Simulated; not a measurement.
Geometry (Å), basis def2-TZVPD:
```xyz
2

Ca     0.00000     0.00000    -0.52111
O      0.00000     0.00000     1.30278
```

Output of a run of the program:

```
WARN dft: RAYON_NUM_THREADS=1 ignored (pool sized by the plan → 1); use --threads N
Functional definition: PBE0
integrals: 0.02 GiB planned
583 factors; their error is unknown
mean field: 0.23 GiB planned
mean field evaluation 1: about -20452.3605 eV, gradient 7.2e1 eV
mean field evaluation 2: about -20271.4273 eV, gradient 1.4e2 eV
mean field evaluation 4: about -20470.5917 eV, gradient 1.1e1 eV
mean field evaluation 8: about -20471.0965 eV, gradient 1.1e-1 eV
mean field evaluation 16: about -20471.0965 eV, gradient 2.7e-5 eV
mean field -20471.09654853 eV, -752.2989223508 hartree, gradient 4.6e-6 eV, S^2 0.754617; 1 other end points of the search recorded, 0 dependent functions left out
reference -20471.09658175 eV, -752.2989235717 hartree; 14, 13 occupied and 62, 63 virtual orbitals, 583 factors
Total energy: -20471.09658175 eV, -752.2989235717 hartree
```

### Question
Write an input that produces this run.

### Answer
Several could match; the one computed here: 
Input:
```yaml
crystal:
  periodic: [false, false, false]
  atoms:
    - {symbol: Ca, position_ang: [-0.00000000, -0.00000000, -0.52111138]}
    - {symbol: O, position_ang: [0.00000000, 0.00000000, 1.30277845]}
basis:
  gaussian:
    orbitals: def2-TZVPD
hamiltonian:
  xc: {name: PBE0}
total_charge: 1
magnetization: {spin_polarized: true, initial_magnetization: 1}
```
